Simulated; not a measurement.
Consider the ligand exchange at the Si–C bond: `N[SiH2]C=S` + `OBF` → `N[SiH2]OBF` + `C=S`.

Calculated with an electronic-structure code (gas phase, PBE0-D4/def2-TZVP geometries, no zero-point term in ΔE). CCSD(T)/CBS adds triple-zeta CCSD(T) − MP2 to the extrapolated MP2 energy (def2 sets, frozen cores). This one scheme is used for every species. DFT in def2-TZVPP. Each species was taken in one conformer, which may not be the lowest.

`N[SiH2]C=S`:

Z-matrix (Å, degrees):
```
Si
C 1 1.883
N 1 1.700 2 106.7
H 1 1.490 2 107.8 3 122.0
H 1 1.494 2 106.8 3 -124.0
S 2 1.612 1 123.7 3 6.1
H 2 1.094 1 117.9 3 -174.4
H 3 1.010 1 117.5 2 -11.8
H 3 1.004 1 124.2 2 -164.8
```

`OBF`:

Z-matrix (Å, degrees):
```
B
O 1 1.344
F 1 1.332 2 120.3
H 1 1.192 2 120.1 3 -180.0
H 2 0.963 1 113.4 3 -0.0
```

`N[SiH2]OBF`:

Cartesian coordinates in Å:
```
N 1.184 0.678 1.540
Si -0.044 0.652 0.368
O -0.049 -0.757 -0.527
B -0.796 -1.237 -1.527
F -1.808 -0.518 -2.016
H 1.108 0.147 2.391
H 2.144 0.842 1.290
H 0.194 1.769 -0.574
H -1.348 0.736 1.063
H -0.584 -2.311 -2.007
```

`C=S`:

Z-matrix (Å, degrees):
```
C
S 1 1.599
H 1 1.090 2 122.2
H 1 1.090 2 122.2 3 -180.0
```

CCSD(T)/CBS gives -101.9 kJ/mol.

Another level gave -93.4 kJ/mol. Which?
A. MP2/def2-TZVPP
B. PBE/def2-TZVPP
C. SCS-MP2/def2-TZVPP
D. PBE0/def2-TZVPP

D. PBE0 -93.4, MP2/def2-TZVPP -102.7, PBE -87.1, SCS-MP2/def2-TZVPP -107.5 kJ/mol.

Largest T1 diagnostic among the species: 0.016.

In def2-TZVPP, CCSD(T) changes the Hartree–Fock value by +21.0 kJ/mol (the triples alone add +3.7 kJ/mol) and MP2 changes it by +21.9 kJ/mol. From PBE to PBE0 (25 % exact exchange), in def2-TZVPP and without D4, ΔE moves by −6.3 kJ/mol. The D4 term adds +4.6 kJ/mol with B3LYP and +2.3 kJ/mol with PBE0; it sums over pairs of atoms, weighted by their polarisabilities, and B3LYP, whose exchange is more repulsive, gets the larger term.

B3LYP here is the variant with VWN-RPA as its local correlation; programs differ in this.

CCSD(T)/CBS has its own doubt, a few kJ/mol and more with outer-core shells, so smaller differences from it don't rank the levels.

Wall times of runs on species here (4 to 10 atoms): PBE0-D4/def2-TZVPP single point (4 runs), 0.6 to 3.9 s each on 2 to 4 threads; PBE0-D4/def2-TZVP relaxation (4 runs), 3.9 s to 2.7 min each on 2 to 4 threads; PBE0-D4/def2-TZVP vibrational analysis (3 runs), 12 s to 2.4 min each on 2 threads; CCSD(T)/def2-TZVPP single point (4 runs), 1.8 s to 3 min each on 2 to 4 threads. They ran on Arm Neoverse N1 or Arm Neoverse V1 (where recorded). Some hosts were shared with other jobs. The program was a development build.
